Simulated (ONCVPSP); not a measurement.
**curium (Cm), ONCV: configuration errors across variants**

```json
{
 "Element": "Cm",
 "Generator": "ONCVPSP 4.0.1",
 "Type": "optimised norm-conserving Vanderbilt (ONCV)",
 "Functional": "PBEsol",
 "Relativity": "fully relativistic",
 "Frozen core": "[Xe] 4f14 5d10",
 "Valence charge": "18",
 "Reference configuration": "5f7 6s2 6p6 6d1 7s0.5 (charge +1.5)",
 "Partial waves": "6s+7s: rc 2.15 bohr, ncon 4, nbas 7, qcut 7 1/bohr, 2 projectors; 6p: rc 1.60 bohr, ncon 5, nbas 10, qcut 6.1 1/bohr, 1 projector; 6d: rc 2.50 bohr, ncon 4, nbas 7, qcut 3.7 1/bohr, 2 projectors, debl 0.3 Ha; 5f: rc 1.05 bohr, ncon 5, nbas 9, qcut 12 1/bohr, 2 projectors, debl 2 Ha",
 "Local potential": "polynomial inside 0.75 bohr (lpopt 5, dvloc0 0 Ha)",
 "Core correction": "Teter function, fcfact 5, rcfact 1.2"
}
```

Open shells are filled in proportion to 2j + 1.

In the d channel the program set the typed energies aside and used -0.397, 0.250 Ha (j = l + 1/2; the other j can differ).

All-electron excitation energies from the reference (eV): (1) 5f7 6s2 6p6 6d1 7s2 -12.864; (2) 5f7 6s2 6p6 6d1 7s1 -5.675; (3) 5f7 6s2 6p6 6d1 7s0 7.139.

A true bound ghost makes a file unfit for plane-wave use even where its test errors are small: the radial tests pick states by their node count and pass the ghost by.

Errors AE − PS in meV (a dash: test not solved or not reliable):

| change | (1) | (2) | (3) | bound ghosts | GHOST(+) flags above zero |
| --- | --- | --- | --- | --- | --- |
| base | -0.4 | 0.0 | 0.0 | s, p3/2, d5/2, p1/2, d3/2 | none |
| local potential polynomial inside 0.75 bohr (lpopt 5, dvloc0 -2 Ha) | -0.5 | -0.1 | +0.1 | s, p3/2, d5/2, p1/2, d3/2 | p3/2 |
| local potential polynomial inside 0.75 bohr (lpopt 5, dvloc0 -1 Ha) | -0.5 | -0.1 | +0.2 | s, p3/2, d5/2, p1/2, d3/2 | none |
| local potential polynomial inside 0.75 bohr (lpopt 5, dvloc0 1 Ha) | -0.4 | -0.1 | 0.0 | s, p3/2, d5/2, p1/2, d3/2 | s |
| local potential polynomial inside 0.75 bohr (lpopt 5, dvloc0 3.5 Ha) | -0.4 | -0.1 | 0.0 | s, p3/2, d5/2, p1/2, d3/2 | s |
| local potential polynomial inside 0.75 bohr (lpopt 5, dvloc0 5 Ha) | -0.4 | -0.1 | 0.0 | s, p3/2, d5/2, p1/2, d3/2 | s |
| local potential polynomial inside 0.75 bohr (lpopt 5, dvloc0 6.5 Ha) | -0.4 | -0.1 | 0.0 | s, p3/2, d5/2, p1/2, d3/2 | s |
| local potential polynomial inside 0.75 bohr (lpopt 5, dvloc0 8 Ha) | -0.4 | -0.1 | 0.0 | s, p3/2, d5/2, p1/2, d3/2 | s |
| local potential polynomial inside 0.75 bohr (lpopt 5, dvloc0 9.5 Ha) | -0.4 | -0.1 | 0.0 | s, p3/2, d5/2, p1/2, d3/2 | s |

Task: Give the same row for: local potential polynomial inside 0.75 bohr (lpopt 5, dvloc0 1.5 Ha).

Result: -0.4, -0.1, 0.0; bound ghosts: s, p3/2, d5/2, p1/2, d3/2; GHOST(+) flags above zero: s.

Timing: 10 timed runs behind this took 15 to 16 s of wall time each (median 15 s), on one thread (processor not recorded).
